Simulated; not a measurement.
Task: All-electron atom: Og12+ in [Rn] 5f13 6d7 (not the ground configuration). Calculated with a radial shooting solver on a logarithmic mesh with Libxc functionals: scalar-relativistic Kohn-Sham, BLYP, spin-polarised, spherical densities, finite nucleus; open shells are filled with parallel spins first (spin-orbit coupling, left out, can overturn this in heavy ions); Fermi nuclear charge, rms radius 6.14 fm (estimated from 0.836 A^(1/3) + 0.57 fm). Some entries of the table are withheld. Estimate them.

| orbital | occ. | eigenvalue (hartree) | <1/r> (bohr^-1) | <r> (bohr) |
|---|---|---|---|---|
| 1s down | 1 | -8191.590 | 217.3 | 0.008801 |
| 1s up | 1 | -8191.590 | 217.3 | 0.008801 |
| 2s up | 1 | -1720.890 | 51.20 | 0.03707 |
| 2s down | 1 | -1720.880 | 51.20 | 0.03707 |
| 2p up | 3 | -1239.868 | 33.78 | 0.03876 |
| 2p down | 3 | -1239.858 | 33.78 | 0.03876 |
| 3s up | 1 | -473.0023 | 17.90 | 0.09760 |
| 3s down | 1 | -472.9858 | 17.90 | 0.09760 |
| 3p up | 3 | -345.6675 | 13.26 | 0.1092 |
| 3p down | 3 | -345.6490 | 13.26 | 0.1092 |
| 3d up | 5 | -277.0386 | 11.79 | 0.1015 |
| 3d down | 5 | -277.0196 | 11.79 | 0.1015 |
| 4s up | 1 | -144.3825 | 7.772 | 0.2081 |
| 4s down | 1 | -144.3652 | 7.771 | 0.2081 |
| 4p up | 3 | -103.2778 | 6.070 | 0.2385 |
| 4p down | 3 | -103.2641 | 6.070 | 0.2385 |
| 4d up | 5 | -77.24160 | 5.392 | 0.2468 |
| 4d down | 5 | -77.22555 | 5.392 | 0.2468 |
| 4f up | 7 | -54.20220 | 5.010 | 0.2329 |
| 4f down | 7 | -54.18198 | 5.011 | 0.2328 |
| 5s up | 1 | -45.06443 | 3.707 | 0.4062 |
| 5s down | 1 | -45.01624 | 3.708 | 0.4062 |
| 5p up | 3 | -31.13680 | 2.949 | 0.4766 |
| 5p down | 3 | -31.08335 | 2.949 | 0.4766 |
| 5d up | 5 | -21.39649 | 2.535 | 0.5321 |
| 5d down | 5 | -21.34206 | 2.536 | 0.5319 |
| 6s up | 1 | -14.89758 | 1.774 | 0.7898 |
| 6s down | 1 | -14.82374 | 1.779 | 0.7882 |
| 5f up | 7 | -12.62444 | 2.145 | 0.6010 |
| 5f down | 6 | -12.56526 | 2.148 | 0.6002 |
| 6p up | 3 | -10.65361 | 1.391 | (1) |
| 6p down | 3 | -10.55277 | 1.395 | (2) |
| 6d up | 5 | -7.54451 | 1.129 | 1.155 |
| 6d down | 2 | -7.43481 | 1.128 | 1.157 |

Result: 
(1) 6p up <r> (bohr): 0.9611
(2) 6p down <r> (bohr): 0.9594

The calculation behind this needed 0.28 s of wall time on one thread (processor not recorded).
